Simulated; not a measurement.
The numbers below are computed, except where a source is named.
Ionisation ladder of boron, from B to B4+. Each ion is in the ground configuration listed by NIST, and IE = E(next ion) - E(this ion), with E = 0 for the bare nucleus. Code: a radial shooting solver on a logarithmic mesh with Libxc functionals. Model: non-relativistic Kohn-Sham, PBEsol, spin-polarised, spherical densities, point nucleus; open shells are filled with parallel spins first.

species  configuration  IE, Delta-SCF (eV)  -e(HOMO) (eV)   HOMO  IE, NIST (eV)    kind  error (eV)
B         [He] 2s2 2p1               8.415          3.977  2p up          8.298    exp.      +0.117
B+            [He] 2s2              24.414         19.373     2s         25.155    exp.      -0.741
B2+           [He] 2s1              37.984         32.459  2s up         37.931    exp.      +0.053
B3+               [He]              257.40         230.10     1s         259.37  theory        -2.0
B4+                1s1              337.71         307.05  1s up         340.23  theory        -2.5

Reference values: NIST Atomic Spectra Database (exp. = measured, semi-emp. = semi-empirical, theory = theoretical value adopted there). The ionisation energy per charge of the ion left behind rises most, in proportion, at B3+ ([He]), from 12.661 to 64.351 eV. Against the entries that are not theoretical the mean signed error is -0.5 % and the largest -2.9 %. Open shells are spherical and high-spin; term and fine-structure splittings are not resolved.

Timing: 5 timed runs behind this took 0.04 to 3.7 s of wall time each (median 0.05 s), on one thread (processor not recorded).
